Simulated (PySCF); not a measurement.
Mean polarisability (bohr³) of eight compounds of closed-shell metals: PBE beside CAM-B3LYP, computed with PySCF for isolated molecules in the bases named; differences from unrounded values. The eight are the first of their class met in an unordered collection, after screening for sound electronic states; none was chosen by its value. Each molecule has one DFT geometry for both levels.

```tsv
molecule	basis	CAM-B3LYP	PBE	difference
CH₄AlBrO, SMILES [CH3][Al]([OH])[Br]	def2-TZVP	58.2	61.9	3.8
C2H6FGaO, SMILES [F][Ga]([CH3])[O]C	def2-TZVP	53.1	56.9	3.8
Ga(H)(OH)(OMe) (CH₅GaO₂), SMILES [O](C)[GaH][OH]	def2-TZVP	46.5	50.2	3.7
C₂H₅BeBr, SMILES C[CH2][Be][Br]	def2-TZVPD	61.8	65.6	3.7
CH₄F₂GaN, SMILES [NH](C)[Ga]([F])[F]	def2-TZVP	43.5	47.2	3.6
Al(H)(Me)(SMe) (C2H7AlS), SMILES [S]([AlH][CH3])C	def2-TZVP	72.9	77.0	4.1
Al(GeH3)(H)(OMe) (CH₇AlGeO), SMILES [O]([AlH][GeH3])C	def2-TZVP	77.2	82.2	5.1
Al2(mu-Br)2(H)4 (Al2Br2H4), SMILES [AlH2][Br].[Br][AlH2] (of the two monomers; the molecule is their bridged dimer), neutral, multiplicity 1	def2-TZVP	91.8	96.6	4.8
```

PBE lies below CAM-B3LYP in 0 and above it in 8 of the eight; the mean signed difference is 4.1 and the largest 5.1 bohr³.
